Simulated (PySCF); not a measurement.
# Telling isomers of C₅H₉ClOSi₂ apart by NMR

[PySCF 2.14: σ from GIAO-PBE0/pcSseg-1; geometry: GFN2-xTB; no solvent; one computed conformer; one averaged value for each set of equivalent atoms; non-relativistic]

δ = σ(ref) − σ, references computed at the same level: ¹H (σref 31.72) and ¹³C (σref 186.93) vs TMS. Where no couplings were computed, multiplicities follow the n + 1 count of equivalent neighbours, and m marks all less simple cases (inequivalent or close neighbours, rings, F or P nearby). Shifts are as computed. Against solution values, carbons near 30 ppm lie about +3 ppm off and those near 130 ppm about +5 ppm; carbons on Cl a further +6 ppm. Of 1211 compounds with measured shifts, 218 miss one by over three times the rms of a fit or turn the order of signals round; such compounds aren't used in these exercises. Carbons bonded to Cl come out too deshielded. OH and NH positions are gas-phase values without hydrogen bonding to other molecules.

(1) Tabulate the signals of `C#C/C(=C/[SiH2]OC)[SiH2]Cl`, `O[Si@H]1C=C[Si@@H](CCl)C=C1`, `[SiH3]OC1=C(Cl)C=C[SiH2]C1` and their relative energies.

(2) What is the quickest way to tell O[Si@H]1C=C[Si@@H](CCl)C=C1 from [SiH3]OC1=C(Cl)C=C[SiH2]C1?

(3) What is the quickest way to tell C#C/C(=C/[SiH2]OC)[SiH2]Cl from O[Si@H]1C=C[Si@@H](CCl)C=C1?

(4) What is the quickest way to tell C#C/C(=C/[SiH2]OC)[SiH2]Cl from [SiH3]OC1=C(Cl)C=C[SiH2]C1?

Answers

(1) 
```tsv
SMILES	carbon types	δC	δH	E rel. (kcal/mol)
C#C/C(=C/[SiH2]OC)[SiH2]Cl	2×C 2×CH 1×CH3	156.6, 150.4, 99.5, 89.0, 51.2	7.12 (t, 1H), 5.40 (s, 2H), 5.24 (d, 2H), 3.72 (s, 3H), 3.49 (s, 1H)	28.3
O[Si@H]1C=C[Si@@H](CCl)C=C1	4×CH 1×CH2	165.2, 151.0, 32.4	7.71 (m, 2H), 7.25 (m, 2H), 4.91 (m, 1H), 4.67 (m, 1H), 3.03 (d, 2H), 1.86 (br s, 1H)	0.0
[SiH3]OC1=C(Cl)C=C[SiH2]C1	2×C 2×CH 1×CH2	156.3, 155.5, 118.1, 114.5, 17.1	6.93 (d, 1H), 5.61 (m, 1H), 5.40 (s, 3H), 4.57 (m, 2H), 2.03 (m, 2H)	20.9
```

Energies are electronic energies at PBE0/pcSseg-1 on these geometries, without zero-point or thermal terms, each for the one conformer computed, which needn't be the lowest.

(2) Count the carbon signals: 3 against 5. The first has an sp3 CH2 bonded to Cl and Si at 32.4 ppm, the second an alkene carbon bearing oxygen (C) at 156.3 ppm. Their most deshielded carbons lie at 165.2 and 156.3 ppm. In the proton spectra the most deshielded non-exchanging signals are 7.71 (m, 2H) and 6.93 (d, 1H).

(3) Count the carbon signals: 5 against 3. The first has a fully substituted alkene carbon (C) at 150.4 ppm, the second an sp3 CH2 bonded to Cl and Si at 32.4 ppm. Their most deshielded carbons lie at 156.6 and 165.2 ppm. In the proton spectra the most deshielded non-exchanging signals are 7.12 (t, 1H) and 7.71 (m, 2H).

(4) Both give the same number of carbon signals, but DEPT or the intensities differ. The first has a methyl carbon bonded to O (CH3) at 51.2 ppm, the second an allylic sp3 CH2 bonded to Si at 17.1 ppm. Their most deshielded carbons lie at 156.6 and 156.3 ppm.

Time and hardware: 3 timed runs behind this (PBE0/pcSseg-1 NMR shielding; inputs of 18 atoms) needed 76 s to 2.2 min of wall time each, on one thread of Arm Neoverse N1 or Intel Xeon at 2.5 GHz. The hosts were shared with other jobs.
